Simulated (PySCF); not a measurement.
Several molecules and their computed UV-vis stick spectra, shuffled. Method: TDDFT PBE0/def2-SVPD, vertical, gas phase, core orbitals frozen in the response in PySCF 2.14.0, density-fitted response routines. Geometries: GFN2-xTB; one conformer of each isolated species. Triplets are in the Tamm–Dancoff approximation.

A. `C=C1C=C(C(F)(F)F)C1=C` (C7H5F3)
B. `C[C@H](C#N)C([SiH3])[SiH3]` (C4H11NSi2)
C. `SS` (H2S2)

Lowest singlet levels (six at most, fewer where fewer were computed) with oscillator strengths:

1. 170 nm (f 0.027); 162 nm (f 0.016); 160 nm (f 0.020); 156 nm (f 0.035); 156 nm (f 0.014); 154 nm (f 0.003); T1 6.38 eV
2. 262 nm (f 0.004); 249 nm (f 0.012); 206 nm (f 0.015); 200 nm (f 0.012); 185 nm (f 0.004); 179 nm (f 0.015); T1 4.04 eV
3. 261 nm (f 0.034); 249 nm (f 0.076); 199 nm (f 0.512); 193 nm (f 0.504); 189 nm (f 0.000); 177 nm (f 0.011); T1 2.98 eV

Question: Match each spectrum to its molecule.

Answer: 1 = B, 2 = C, 3 = A.
- A: S1 at 4.76 eV, HOMO→LUMO (56%), HOMO-1→LUMO (32%), HOMO→LUMO+1 (9%); Löwdin shares by element: HOMO carbon 69% or more (atoms not listed hold the other 31%); LUMO carbon 73% or more (atoms not listed hold the other 27%); HOMO -7.43 and LUMO -1.78 eV; point group Cs, 1 of its 6 listed states under f = 0.0005.
- B: S1 at 7.31 eV, HOMO→LUMO (96%); Löwdin shares by element: HOMO carbon 39% or more, silicon 28% (atoms not listed hold the other 33%); LUMO silicon 25%, hydrogen 8% or more, carbon 8% or more (atoms not listed hold the other 59%); HOMO -8.59 and LUMO -0.11 eV.
- C: S1 at 4.72 eV, HOMO→LUMO (98%); Löwdin shares by element: HOMO sulfur 89%, hydrogen 11%; LUMO sulfur 92%, hydrogen 8%; HOMO -7.53 and LUMO -1.18 eV; point group C2.
A and C have S1 within 0.04 eV of each other; their strongest listed levels stand at 6.23 eV (f 0.512) and 6.91 eV (f 0.015).

Run times: 3 timed runs behind this (TDDFT PBE0/def2-SVPD; inputs of 4 to 18 atoms) took 2.9 to 88 s of wall time each, on one thread of Intel Xeon at 2.7 GHz (where recorded). Some hosts were shared with other jobs, which can slow a run.
